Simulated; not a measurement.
Results of a calculation; reference values are marked as such.
Species: Lv I. Configuration: [Rn] 5f14 6d10 7s2 7p4 (a chosen configuration; the ground configuration is not known).

Level of theory: Dirac Kohn-Sham, PBE, spin-unpolarised, spherical densities, finite nucleus; open shells fill j = l - 1/2 first; Fermi nuclear charge, rms radius 6.12 fm (a radial shooting solver on a logarithmic mesh with Libxc functionals).

Energy parts (hartree):
| part | energy |
|---|---|
| total | -52239.4083 |
| kinetic | 77911.8276 |
| electron-nucleus | -147743.4250 |
| Hartree | 18349.1800 |
| exchange-correlation | -756.9910 |

Orbitals (lengths in bohr, moments of r in powers of bohr; r(90%) holds 90 % of the orbital's charge):
| orbital | occ. | eigenvalue (hartree) | r(90%) |
|---|---|---|---|
| 1s1/2 | 2 | -7753.343 | 0.0176 |
| 2s1/2 | 2 | -1604.049 | 0.0610 |
| 2p1/2 | 2 | -1569.976 | 0.0509 |
| 2p3/2 | 4 | -1080.532 | 0.0699 |
| 3s1/2 | 2 | -433.6186 | 0.149 |
| 3p1/2 | 2 | -415.5092 | 0.141 |
| 3p3/2 | 4 | -296.4207 | 0.176 |
| 3d3/2 | 4 | -266.6751 | 0.155 |
| 3d5/2 | 6 | -247.3276 | 0.164 |
| 4s1/2 | 2 | -126.2972 | 0.309 |
| 4p1/2 | 2 | -117.0889 | 0.305 |
| 4p3/2 | 4 | -82.75301 | 0.368 |
| 4d3/2 | 4 | -68.16073 | 0.363 |
| 4d5/2 | 6 | -62.85075 | 0.379 |
| 4f5/2 | 6 | -43.75800 | 0.360 |
| 4f7/2 | 8 | -42.17741 | 0.367 |
| 5s1/2 | 2 | -34.10709 | 0.595 |
| 5p1/2 | 2 | -29.86102 | 0.606 |
| 5p3/2 | 4 | -19.77587 | 0.728 |
| 5d3/2 | 4 | -13.52190 | 0.776 |
| 5d5/2 | 6 | -12.13343 | 0.811 |
| 6s1/2 | 2 | -6.87547 | 1.18 |
| 6p1/2 | 2 | -5.25273 | 1.26 |
| 5f5/2 | 6 | -4.66757 | 0.947 |
| 5f7/2 | 8 | -4.35423 | 0.969 |
| 6p3/2 | 4 | -2.95019 | 1.57 |
| 6d3/2 | 4 | -1.02756 | 2.00 |
| 6d5/2 | 6 | -0.82405 | 2.15 |
| 7s1/2 | 2 | -0.73817 | 2.85 |
| 7p1/2 | 2 | -0.35742 | 3.50 |
| 7p3/2 | 2 | -0.13166 | 5.27 |

The highest occupied level is 7p3/2 at -3.583 eV. The density falls to 0.001 e/bohr^3 at r = 4.84 bohr. The electron density at the nucleus is 5.052e+07 e/bohr^3. Summed over all electrons, <r^2> = 95.90 bohr^2, which gives a Langevin (diamagnetic) susceptibility term of -76 x 10^-6 cm^3/mol.

Timing: the calculation behind this took 0.25 s (wall time) on one thread (processor not recorded).
